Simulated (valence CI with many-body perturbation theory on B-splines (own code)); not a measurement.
**Energy levels of Pa¹⁰⁺**

Level of theory: configuration interaction combined with many-body perturbation theory (CI+MBPT): three valence electrons over a frozen Dirac-Fock core [Xe] 4f14 5d10, a basis of 7 s, 7 p, 7 d, 7 f, 4 g, 2 h functions for each j, with the one-electron correlation potential Σ1 (screened to all orders), the two-electron term Σ2, the three-electron term Σ3, Breit, model QED; selected single and double excitations, second order for the rest, scaled by the run's own slope (own B-spline code, finite nucleus).

No measured spectrum was set against this ion. As an estimate, levels hold to about 250 cm⁻¹ or 0.2 % of their energy and the worst to 1 %, as in measured heavy ions of charge 2 to 7; those with d or f electrons hold less well. Excitations out of the core, of the other parity, are not computed and may begin above about 65.8 eV (a cautious bound); beyond it only levels of the ground parity were kept, without lifetimes.

Levels 46 to 90 of 200, with energies above the lowest level, (6s^2 6p1/2) J=1/2. "Leading %" is the weight of the configuration and term that name the level; weights of strongly mixed levels are sums over their largest components and can fall short. In the jj column 3d3/2^4 stands for four electrons in 3d with j = 3/2. Lifetimes count E1, E2, E3, M1 and M2 decay at the calculated energies, and are blank where another channel may lead or the interval is too uncertain; long ones can be off by a factor of two.

```csv
No.,Configuration,Term,J,E (cm⁻¹),Leading %,g,Leading jj,Lifetime
46,5f²6s,⁴F,7/2,469390,96,1.227,5f5/2 5f7/2 6s (93 %),144 ns
47,5f²6s,⁴H,13/2,469650,98,1.228,5f7/2^2 6s (76 %),643 μs
48,5f²6s,⁴F,9/2,470850,77,1.278,5f5/2 5f7/2 6s (70 %),225 ns
49,5f²6s,²H,9/2,477770,63,1.005,5f5/2 5f7/2 6s (45 %),20.9 ns
50,5f²6s,²G,7/2,478720,82,0.913,5f5/2 5f7/2 6s (68 %),2.39 ns
51,5f²6s,²F,5/2,482330,40,1.168,5f5/2^2 6s (52 %),973 ps
52,5f²6s,²G,9/2,482410,56,1.066,5f7/2^2 6s (60 %),11.9 ns
53,5f²6s,⁴P,1/2,483000,97,2.647,5f5/2^2 6s (53 %),15.9 ns
54,5f²6s,⁴P,3/2,484440,92,1.658,5f5/2 5f7/2 6s (94 %),6.62 ns
55,5f6p²,⁴G°,5/2,484800,27,0.885,5f5/2 6p1/2^2 (80 %),147 ps
56,5f²6s,²H,11/2,485420,81,1.061,5f5/2 5f7/2 6s (64 %),321 μs
57,5f²6s,⁴P,5/2,485730,49,1.231,5f5/2 5f7/2 6s (96 %),5.77 ns
58,6s6p6d,⁴F°,3/2,487450,78,0.528,6s 6p1/2 6d3/2 (96 %),97.9 ps
59,5f²6s,²D,3/2,489850,78,0.894,5f5/2 5f7/2 6s (39 %),579 ps
60,5f²6s,²I,13/2,490400,98,1.079,5f5/2 5f7/2 6s (76 %),248 μs
61,5f²6s,²F,7/2,490890,88,1.121,5f7/2^2 6s (73 %),2.95 ns
62,5f²6s,²I,11/2,491260,82,0.952,5f7/2^2 6s (50 %),248 μs
63,5f²6s,²D,5/2,493880,63,1.254,5f7/2^2 6s (91 %),574 ps
64,5f6p²,²F°,7/2,498890,28,1.152,5f7/2 6p1/2^2 (93 %),114 ps
65,6s6p6d,⁴F°,5/2,499220,45,1.024,6s 6p1/2 6d3/2 (69 %),101 ps
66,5f²6s,²P,1/2,501290,96,0.717,5f5/2 5f7/2 6s (71 %),5.26 ns
67,5f²6s,²P,3/2,505090,92,1.298,5f7/2^2 6s (54 %),2.19 ns
68,6s6p6d,⁴P°,5/2,510910,23,1.260,6s 6p1/2 6d5/2 (87 %),39.3 ps
69,6s6p6d,⁴D°,3/2,512510,34,1.296,6s 6p1/2 6d3/2 (84 %),15.5 ps
70,6s6p6d,⁴D°,1/2,512600,65,0.364,6s 6p1/2 6d3/2 (93 %),13.9 ps
71,6p³,⁴S°,3/2,518500,31,1.323,6s 6p1/2 6d5/2 (50 %),39.4 ps
72,6s6p6d,⁴F°,7/2,521790,51,1.254,6s 6p1/2 6d5/2 (89 %),38.6 ps
73,6s6p6d,⁴P°,5/2,523820,28,1.251,6s 6p1/2 6d5/2 (77 %),34.7 ps
74,5f²6s,²S,1/2,523900,91,1.972,5f7/2^2 6s (74 %),3.01 ns
75,6s²7p,²P°,1/2,542310,95,0.662,6s^2 7p1/2 (95 %),
76,6p³,²D°,5/2,543180,53,1.039,6p1/2 6p3/2^2 (53 %),
77,6p³,²D°,3/2,544740,26,1.135,6p1/2 6p3/2^2 (41 %),
78,6p³,²P°,1/2,550210,87,0.661,6p1/2 6p3/2^2 (87 %),
79,5f6p²,²G°,7/2,569090,60,0.927,5f5/2 6p1/2 6p3/2 (93 %),
80,5f6p²,²D°,5/2,572490,36,0.970,5f5/2 6p1/2 6p3/2 (87 %),
81,5f6p²,²H°,9/2,576890,33,1.061,5f5/2 6p1/2 6p3/2 (74 %),
82,5f6p²,⁴D°,7/2,578410,37,1.202,5f5/2 6p1/2 6p3/2 (47 %),
83,5f6p²,⁴F°,3/2,578960,62,0.648,5f5/2 6p1/2 6p3/2 (94 %),
84,5f6p²,²F°,5/2,579560,51,0.949,5f5/2 6p1/2 6p3/2 (83 %),
85,6s²7p,²P°,3/2,581580,92,1.306,6s^2 7p3/2 (92 %),
86,5f6p²,⁴F°,9/2,582520,47,1.242,5f7/2 6p1/2 6p3/2 (93 %),
87,5f6p²,²D°,5/2,584350,46,1.260,5f7/2 6p1/2 6p3/2 (89 %),
88,5f6p²,²D°,3/2,585180,37,0.998,5f5/2 6p1/2 6p3/2 (82 %),
89,5f6p²,²F°,7/2,586860,44,1.119,5f7/2 6p1/2 6p3/2 (88 %),
90,5f6p²,²H°,11/2,588240,56,1.161,5f7/2 6p1/2 6p3/2 (93 %),
```

Where two levels of one J and parity lie close, their mixing, g and order are uncertain.

Cost: the calculation behind this took 3.9 min on one thread of Intel Xeon at 2.3 GHz. The host was shared with other jobs, which can slow a run.
